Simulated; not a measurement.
Redistribution: SiH(NH2)2(SiH3) + Si(CH3)(NH2)2(SiH3) → SiH(NH2)(SiH3)2 + Si(CH3)(NH2)3

Species: SiH(NH2)2(SiH3), singlet; Si(CH3)(NH2)2(SiH3), singlet; SiH(NH2)(SiH3)2, singlet; Si(CH3)(NH2)3, singlet. The partners trade NH2 for SiH3; both sit on Si, so the bond types are kept.

Shapes, held fixed at every level: PBE0-D4/def2-TZVP. Flexible molecules stand in one conformer, not always the lowest. Programs: an electronic-structure code. Electronic energies: no zero-point or thermal term.

(1) Estimate ΔE of this reaction.

## Answers

(1) The highest level, CCSD(T)/CBS estimate, gives ΔE = -20.0 kJ/mol; the levels span -21.7 to -18.8. The column of differences is taken from that level and isn't an error. No measured value is set beside it here. The CBS estimate extrapolates MP2 from def2-TZVPP and def2-QZVPP and adds CCSD(T) − MP2 in the triple-zeta set, cores frozen.

| level | kind | ΔE (kJ/mol) | less CCSD(T)/CBS estimate |
| --- | --- | --- | --- |
| PBE0-D4/def2-TZVPP | global hybrid | -19.2 | +0.8 |
| wB97M-V/def2-TZVPP | range-separated hybrid | -20.6 | -0.6 |
| wB97X-V/def2-TZVPP | range-separated hybrid | -19.7 | +0.3 |
| B2PLYP/def2-TZVPP | double hybrid | -18.8 | +1.2 |
| MP2/def2-TZVPP | perturbation theory | -21.3 | -1.3 |
| CCSD(T)/def2-TZVPP | coupled cluster or CI | -21.3 | -1.3 |
| CCSD/def2-TZVPP | coupled cluster or CI | -21.7 | -1.7 |
| CCSD(T)/CBS estimate | coupled cluster or CI | -20.0 | 0.0 |

Time and hardware: 23 of the runs behind this (inputs of 12 to 15 atoms) took 1.4 s to 2.9 min of wall time each (median 6.5 s), on 2 to 4 threads of various AMD EPYC and Intel Xeon processors (where recorded), plus one NVIDIA H100 GPU for 5 of the runs. Some hosts and some GPUs were shared, and the program was a development build.
